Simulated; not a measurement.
Kinetic energies: the exact non-interacting value of the Kohn-Sham orbitals and orbital-free approximations, as 100 (|E| - |E exact|)/|E exact|, negative where the magnitude is too small. Species: Sr2+ [Kr]; Rg [Rn] 5f14 6d10 7s1; Rh4+ [Kr] 4d5. Calculated with a radial shooting solver on a logarithmic mesh with Libxc functionals: non-relativistic Kohn-Sham, LDA (Slater exchange, Perdew-Wang correlation), spin-polarised, spherical densities, point nucleus. Every spin shell is full or empty, so the densities are truly spherical. Functionals are evaluated on that one density, not self-consistently.

functional          Sr2+       Rg     Rh4+
exact (hartree)  3126.39  40060.0  4676.62
Thomas-Fermi       -5.76    -4.14    -5.46
von Weizsacker    -54.52   -68.33   -56.94
TF + vW           +39.71   +27.53   +37.60
TF + vW/9          -0.71    -0.62    -0.67
TF + vW/5          +3.33    +2.19    +3.15
LC94               +0.05    +0.04    +0.08
revAPBEK           +0.33    +0.17    +0.32
Perdew 92          -0.70    -0.62    -0.67
Thakkar            -0.49    -0.86    -0.53
Pearson            -1.03    -0.74    -0.95
LKT               +21.30   +14.07   +20.01
PG1               +16.81   +10.93   +15.75
DePristo-Kress     -0.07    -0.20    -0.07
Ernzerhof          -0.38    -0.45    -0.37

Cost: 3 timed runs behind this took 0.26 to 0.53 s of wall time each, on one thread (processor not recorded).
